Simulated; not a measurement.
(1) Predict a relaxed structure of cis-HfMe2(moe)2 (C₈H₂₀HfO₄), charge 0, singlet, at r2SCAN-D4/def2-SVP.

Results:

(1) 
```xyz
33

Hf   -0.4845    0.9966    0.3076
C    -0.2228    3.1624    0.7906
H    -0.3230    3.3494    1.8773
H    -0.9722    3.7966    0.2808
H     0.7748    3.5425    0.4929
C     0.7712    0.2193    2.0629
H     1.2312   -0.7863    2.0359
H     0.0741    0.2114    2.9272
H     1.5759    0.9245    2.3538
O    -0.6819    1.0847   -1.6946
C     0.2758    1.0291   -2.6904
C     1.3939    0.1057   -2.2344
O     1.5759    0.3781   -0.8336
C     2.8243   -0.0816   -0.3326
H     0.6971    2.0373   -2.8931
H    -0.1352    0.6528   -3.6499
H     2.3414    0.2907   -2.7714
H     1.1219   -0.9621   -2.3514
H     2.9084   -1.1792   -0.4359
H     3.6494    0.3964   -0.8874
H     2.8764    0.1891    0.7266
O    -2.3336    0.6741    0.9324
C    -3.1339   -0.4398    0.7058
C    -2.2934   -1.6940    0.8772
O    -1.0965   -1.4754    0.1285
C    -0.1945   -2.5594    0.1793
H    -3.5578   -0.4204   -0.3199
H    -3.9853   -0.4789    1.4138
H    -2.8140   -2.5976    0.5048
H    -2.0250   -1.8475    1.9417
H     0.0735   -2.8086    1.2223
H    -0.6260   -3.4526   -0.3086
H     0.7144   -2.2573   -0.3586
```
The metal has 6 neighbours: C 2.23 Å, C 2.29 Å, O 2.01 Å, O 2.44 Å, O 1.98 Å, O 2.55 Å. This is one stationary point.

In the def2 sets Hf takes a core potential; there is no spin–orbit coupling. The relaxation made no stability test and no search for a lower SCF solution.

Cost: the r2SCAN-D4/def2-SVP relaxation behind this (33 atoms in its input) took 3.1 min of wall time on 4 threads of Arm Neoverse V1. Launch command: `dft run in.yaml --threads 4 --pin off --events-out ev --progress --plain --max-ram 6963MiB`. The host was shared with other jobs. The program was a development build.
